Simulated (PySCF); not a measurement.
Simulated C 1s region for `OCC[SiH3]`, binding energy against the vacuum level.

Every computed line was given a Gaussian of 0.8 eV full width at half maximum and an area set by the number of equivalent atoms; the highest printed point is 100. Computed, not measured: delta-SCF UKS SCAN, pcX-2 on the ionised atom, pcseg-1 elsewhere, spin-free X2C in PySCF.

binding energy (eV), intensity and a bar:
```
    289.2          0 
    289.3          1 
    289.4          2 
    289.5          3 #
    289.6          7 ##
    289.7         13 ####
    289.8         23 #######
    289.9         36 ###########
    290.0         53 ################
    290.1         71 #####################
    290.2         86 ##########################
    290.3         97 #############################
    290.4        100 ##############################
    290.5         94 ############################
    290.6         82 #########################
    290.7         65 ###################
    290.8         47 ##############
    290.9         32 #########
    291.0         19 ######
    291.1         11 ###
    291.2          6 ##
    291.3          4 #
    291.4          4 #
    291.5          6 ##
    291.6         10 ###
    291.7         19 ######
    291.8         30 #########
    291.9         46 ##############
    292.0         63 ###################
    292.1         80 ########################
    292.2         94 ############################
    292.3        100 ##############################
    292.4         98 #############################
    292.5         88 ##########################
    292.6         72 ######################
    292.7         54 ################
    292.8         38 ###########
    292.9         24 #######
    293.0         14 ####
    293.1          7 ##
    293.2          4 #
    293.3          2 
    293.4          1 
    293.5          0
```

Task: Count the maxima, the lines and the sites behind this envelope.

Result: The curve has 2 maxima (at 290.4 and 292.3 eV). Under it lie 2 lines from 2 inequivalent carbon sites.

Task: Decompose the envelope and assign each component. Numbering: `[OH:1][CH2:2][CH2:3][SiH3:4]`.

Result: 
| position (eV) | relative area | line | atoms | environment |
| --- | --- | --- | --- | --- |
| 290.38 | 1 | C 1s | C3 | sp3 carbon bound to silicon |
| 292.32 | 1 | C 1s | C2 | carbinol carbon (C–OH) |

Task: What are the centre and the root-mean-square width of the whole band?

Result: The area-weighted mean of the lines is 291.35 eV. Their own spread about it is 0.97 eV (rms) and each Gaussian has σ = 0.8/2.355 = 0.34 eV; the variances add, which gives 1.03 eV.

Task: Above which line width would these two lines show one maximum?

Result: Two equal Gaussians merge once their distance is under 2σ = FWHM/1.177. With 1.94 eV between them that is a full width over 2.28 eV.

The listed C 1s values span 1.94 eV, from C3 (bonded to C, 2 H and Si) to C2 (bonded to O, C and 2 H).

Shake-up satellites, vibrational structure and lifetime widths aren't simulated. Geometry: PBE0-D3(BJ)/def2-SVP, one conformer, isolated molecule.

The values belong to the conformer `[OH:1][CH2:2][CH2:3][SiH3:4]`: O1–C2–C3–Si4 -46°, H–O1–C2–C3 -61°.

Run time: the PySCF run behind this (12 atoms in its input) took 30 s on one thread (processor not recorded).
